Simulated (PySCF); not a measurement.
Isomers of C4H11NSi.

All values: wB97X-D/def2-SVPD (PySCF) at GFN2-xTB geometries, gas phase, one conformer each. Core orbitals are frozen in the response; Δα² is half the sum of the squared differences of the principal polarisabilities.

(1) Rank by mean static polarisability, highest first.
A. `[CH2:1]=[CH:2][CH2:3][N:4]([CH3:5])[SiH3:6]` with C1–C2–C3–N4 -130°, C2–C3–N4–C5 68°
B. `[NH2:1][SiH2:2][CH:3]1[CH2:4][CH2:5][CH2:6]1` with H–N1–Si2–C3 -43° and 179°, N1–Si2–C3–C4 -62°, Si2–C3–C4–C5 -103°, C3–C4–C5–C6 -13°, C4–C5–C6–C3 13°, Si2–C3–C6–C5 104°
C. `[CH3:1][NH:2][C@@H:3]1[CH2:4][CH2:5][SiH2:6]1` with C1–N2–C3–C4 -177°, N2–C3–C4–C5 -103°, C3–C4–C5–Si6 -10°, C4–C5–Si6–C3 8°, N2–C3–Si6–C5 106°

(2) Rank by HOMO–LUMO gap, highest first.
A. `[CH3:1]/[CH:2]=[CH:3]/[SiH2:4][NH:5][CH3:6]` with C2–C3–Si4–N5 -18°, C3–Si4–N5–C6 177°
B. `[NH2:1][SiH2:2][CH:3]1[CH2:4][CH2:5][CH2:6]1` with H–N1–Si2–C3 -43° and 179°, N1–Si2–C3–C4 -62°, Si2–C3–C4–C5 -103°, C3–C4–C5–C6 -13°, C4–C5–C6–C3 13°, Si2–C3–C6–C5 104°
C. `[CH3:1][NH:2][C@@H:3]1[CH2:4][CH2:5][SiH2:6]1` with C1–N2–C3–C4 -177°, N2–C3–C4–C5 -103°, C3–C4–C5–Si6 -10°, C4–C5–Si6–C3 8°, N2–C3–Si6–C5 106°
D. `[CH3:1][Si@H:2]1[CH2:3][CH2:4][CH2:5][NH:6]1` with C1–Si2–C3–C4 103°, Si2–C3–C4–C5 33°, C3–C4–C5–N6 -44°, C4–C5–N6–Si2 36°

Results:

(1) A (12.51 Å³), C (12.10 Å³), B (11.62 Å³).

(2) B (11.29 eV), D (10.68 eV), A (10.18 eV), C (10.01 eV).

All values together:

```csv
SMILES,μ (D),HOMO (eV),LUMO (eV),α (Å³),Δα (Å³)
C[C@@H]1CCN[SiH2]1,0.87,-8.41,2.19,11.64,2.15
C[Si@H]1CCCN1,0.44,-8.37,2.31,11.64,2.39
CN1CCC[SiH2]1,0.67,-7.97,2.24,11.75,2.32
C/C=C/[SiH2]NC,1.27,-8.52,1.66,12.59,5.04
C=CCN(C)[SiH3],0.68,-8.26,1.85,12.51,4.69
CN[C@@H]1CC[SiH2]1,0.96,-8.07,1.94,12.10,2.22
N[SiH2]C1CCC1,1.00,-9.20,2.08,11.62,2.16
```

Conformers: `[CH3:1][C@@H:2]1[CH2:3][CH2:4][NH:5][SiH2:6]1` with C1–C2–C3–C4 -162°, C2–C3–C4–N5 43°, C3–C4–N5–Si6 -29°, C4–N5–Si6–C2 6°; `[CH3:1][Si@H:2]1[CH2:3][CH2:4][CH2:5][NH:6]1` with C1–Si2–C3–C4 103°, Si2–C3–C4–C5 33°, C3–C4–C5–N6 -44°, C4–C5–N6–Si2 36°; `[CH3:1][N:2]1[CH2:3][CH2:4][CH2:5][SiH2:6]1` with C1–N2–C3–C4 -169°, N2–C3–C4–C5 -41°, C3–C4–C5–Si6 35°, C4–C5–Si6–N2 -17°; `[CH3:1]/[CH:2]=[CH:3]/[SiH2:4][NH:5][CH3:6]` with C2–C3–Si4–N5 -18°, C3–Si4–N5–C6 177°; `[CH2:1]=[CH:2][CH2:3][N:4]([CH3:5])[SiH3:6]` with C1–C2–C3–N4 -130°, C2–C3–N4–C5 68°; `[CH3:1][NH:2][C@@H:3]1[CH2:4][CH2:5][SiH2:6]1` with C1–N2–C3–C4 -177°, N2–C3–C4–C5 -103°, C3–C4–C5–Si6 -10°, C4–C5–Si6–C3 8°, N2–C3–Si6–C5 106°; `[NH2:1][SiH2:2][CH:3]1[CH2:4][CH2:5][CH2:6]1` with H–N1–Si2–C3 -43° and 179°, N1–Si2–C3–C4 -62°, Si2–C3–C4–C5 -103°, C3–C4–C5–C6 -13°, C4–C5–C6–C3 13°, Si2–C3–C6–C5 104°.

Timing: 7 timed runs behind this (TDDFT wB97X-D/def2-SVPD; inputs of 17 atoms) took 28 s to 1.7 min of wall time each (median 40 s), on one thread of various AMD EPYC and Arm Neoverse processors (where recorded). Some hosts were shared, so the times are rough.
